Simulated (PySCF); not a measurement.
# Quadrupole couplings in Nb(NMe)F3 (C[N]=[Nb]([F])([F])[F], CH$_{3}$F$_{3}$NNb)

Bonds: Nb1-N2 1.730 Å, Nb1-F7 1.871 Å, Nb1-F8 1.871 Å, Nb1-F9 1.871 Å, N2-C3 1.418 Å. C3 carries H4, H5, H6.

Level of theory for the field gradients with picture change: PBE0/pcSseg-1 (x2c-TZVPall-2c with s functions decontracted on Nb), spin–orbit X2C-1e with SNSO screening, gas phase, finite nuclei, structure from PBE0-D3(BJ)/def2-SVP (PySCF 2.14 with density-fitted X2C routines).

Quadrupole moments (barn): 93Nb -0.32, 14N 0.02044. Density functionals give field gradients at transition metals only roughly, most of all for d10 centres.

Problem. Give Vzz, the asymmetry η and eQq/h.

Solution. 
```csv
nucleus,atoms,Vzz (au),η,eQq/h (MHz)
93Nb,Nb1,-0.296,0.20,22.3
14N,N2,0.228,0.03,1.09
```

Problem. What do the heavy atoms' gradients become without picture change?

Solution. 
```csv
atoms,with picture change,without
Nb1,-0.296,-0.194
```

Vzz in au. Without picture change the untransformed operator acts on decoupled orbitals, whose amplitude near the nucleus is too large, though p and d parts of opposite sign can make the total fall.

Run time: the PySCF run behind this (9 atoms in its input) took 2.8 min of wall time on one thread of Arm Neoverse V1, with a peak memory of 1.4 GiB. The host was shared, so the time is rough.
